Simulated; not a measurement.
Species: Ge10+. Configuration: [Ne] 3s2 3p4 3d4 4f2 (not the ground configuration).

All-electron calculation, Dirac Kohn-Sham, PBE, spin-unpolarised, spherical densities, point nucleus; open shells fill j = l - 1/2 first. Program: a radial shooting solver on a logarithmic mesh with Libxc functionals.

Energy parts (hartree):
part                       energy
total                 -2038.86170
kinetic                2084.19246
electron-nucleus      -4683.95927
Hartree                 629.60215
exchange-correlation    -68.69704

Orbitals (lengths in bohr, moments of r in powers of bohr):
orbital  occ.  eigenvalue (hartree)      <r>       <r^4>  small-component weight
1s1/2       2             -414.6615  0.04700  0.00002274                1.34e-02
2s1/2       2             -62.13503   0.2090    0.004591                2.61e-03
2p1/2       2             -56.62371   0.1805    0.003210                2.60e-03
2p3/2       4             -55.44485   0.1841    0.003423                2.55e-03
3s1/2       2             -16.17395   0.5723      0.2118                7.26e-04
3p1/2       2             -14.31436   0.5679      0.2210                6.90e-04
3p3/2       2             -14.11069   0.5750      0.2315                6.78e-04
3d3/2       4             -11.02960   0.5447      0.2225                5.97e-04
3d5/2       0             -10.99328   0.5468      0.2253                5.94e-04
4f5/2       2              -3.88476    1.413       7.961                1.43e-04
4f7/2       0              -3.88341    1.414       7.976                1.43e-04

The highest occupied level is 4f5/2 at -105.71 eV. The configuration is held as typed, so some empty levels lie below it. The density falls to 0.001 e/bohr^3 at r = 2.75 bohr. Summed over all electrons, <r^2> = 8.541 bohr^2, which gives a Langevin (diamagnetic) susceptibility term of -6.76 x 10^-6 cm^3/mol.

Cost: the run behind this took 0.07 s of wall time on one thread (processor not recorded).
